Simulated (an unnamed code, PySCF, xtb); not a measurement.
Gas-phase reaction 6 R1 → P1, each structure at its B3LYP-D3(BJ)/def2-TZVP stationary point, reached from a drawn start (curvature not checked).
P1, F6H6 (SMILES F.F.F.F.F.F) (charge 0, multiplicity 1):
```xyz
12

F      2.446    -0.025     0.000
H      1.981     0.825     0.000
F      1.245     2.106     0.000
H      0.276     2.128     0.000
F     -1.201     2.131     0.000
H     -1.705     1.303     0.000
F     -2.446     0.025     0.000
H     -1.981    -0.825     0.000
F     -1.245    -2.106     0.000
H     -0.276    -2.128     0.000
F      1.201    -2.131     0.000
H      1.705    -1.303     0.000
```
R1: HF (SMILES F), charge 0, multiplicity 1.

```csv
level,reaction energy (kcal/mol)
GFN1-xTB,-49.17
GFN2-xTB,-47.17
HF/aug-cc-pVDZ,-30.36
HF/aug-cc-pVTZ,-30.80
HF/aug-cc-pVQZ,-30.16
SVWN5/def2-TZVPPD,-84.29
PBE/def2-TZVPPD,-53.02
PBE-D3(BJ)/def2-TZVPPD,-55.03
PBE-D4/def2-TZVPPD,-54.71
BLYP/def2-TZVPPD,-46.63
BLYP-D4/def2-TZVPPD,-50.14
revPBE-D3(BJ)/def2-TZVPPD,-43.31
revPBE-D4/def2-TZVPPD,-43.90
r2SCAN/def2-TZVPPD,-53.65
r2SCAN-D4/def2-TZVPPD,-54.22
B97M-V/def2-TZVPPD,-47.47
B3LYP/def2-TZVPPD,-48.29
B3LYP-D3(BJ)/def2-TZVPPD,-51.34
B3LYP-D4/def2-TZVPPD,-50.83
PBE0-D3(BJ)/def2-TZVPPD,-51.95
PBE0-D4/def2-TZVPPD,-51.69
BHLYP/def2-TZVPPD,-48.69
BHLYP-D3(BJ)/def2-TZVPPD,-50.94
BHLYP-D4/def2-TZVPPD,-50.38
M06-2X/def2-TZVPPD,-49.82
CAM-B3LYP/def2-TZVPPD,-54.84
CAM-B3LYP-D3(BJ)/def2-TZVPPD,-56.31
CAM-B3LYP-D4/def2-TZVPPD,-56.29
wB97X-V/def2-TZVPPD,-48.44
wB97M-V/def2-TZVPPD,-48.39
B2PLYP/def2-TZVPPD,-48.04
B2PLYP-D3(BJ)/def2-TZVPPD,-49.40
B2PLYP-D4/def2-TZVPPD,-49.23
MP2/aug-cc-pVDZ,-46.77
MP2/aug-cc-pVTZ,-48.12
SCS-MP2/aug-cc-pVDZ,-42.69
SCS-MP2/aug-cc-pVTZ,-43.80
SCS-MP2/aug-cc-pVQZ,-42.71
CCSD/aug-cc-pVDZ,-43.81
CCSD(T)/aug-cc-pVDZ,-46.86
```

P less R. No zero-point or thermal terms. One arrangement of each flexible species, with no search for the lowest. No counterpoise correction.

Cores are frozen in the correlated methods.

The values were computed with the unnamed code (Gaussian basis) for Hartree–Fock, density functionals and correlated methods; PySCF for M06-2X and the D3/D4 terms; xtb for the GFN methods. Each number belongs to the level named beside it.

The unnamed code is a first-principles code.
